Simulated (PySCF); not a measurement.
Geometry (Å), atoms numbered from 1 in this order:
```xyz
11

B    -0.2938   -0.4024   -1.2612
N    -0.2048   -0.4386    0.3998
C     0.4808    0.7207    0.9807
H     0.2606   -1.3134    0.6491
H    -1.1648   -0.5130    0.7417
H     0.5175    0.6686    2.0777
H     1.4970    0.7586    0.5701
H    -0.0532    1.6254    0.6653
F     1.0089   -0.3588   -1.6776
F    -1.0062    0.7328   -1.5401
F    -0.9440   -1.5654   -1.5747
```

Geometry: PBE0-D3(BJ)/def2-SVP; GIAO absolute shieldings from PySCF 2.14, gas phase, non-relativistic, averaged over equivalent atoms.

At PBE0/pcSseg-1 (127 basis functions, 14 s wall time on 1 thread of an Arm Neoverse V1, shared host):
| atoms | σ (ppm) |
| --- | --- |
| B1 | 102.9 |
| N2 | 203.5 |
| C3 | 156.8 |
| H6/H7/H8 | 28.68 |
| H4/H5 | 29.10 |
| F9/F10/F11 | 344.5 |

Question: Predict the values at B3LYP/pcSseg-1 on the same geometry.

Answer: 
```tsv
atoms	σ at B3LYP/pcSseg-1	change
B1	100.0	-2.9
N2	196.3	-7.2
C3	150.9	-5.9
H6/H7/H8	28.79	+0.11
H4/H5	29.22	+0.12
F9/F10/F11	342.6	-1.9
```

The largest change is at N2 (nitrogen bonded to C, B, 2 H). Cost: 127 basis functions, 8.7 s wall time on 1 thread of an Arm Neoverse V1, shared host.

The averaged F atoms aren't alike in the static structure (σ from 334 to 350 ppm); the average presumes fast exchange among these sites.
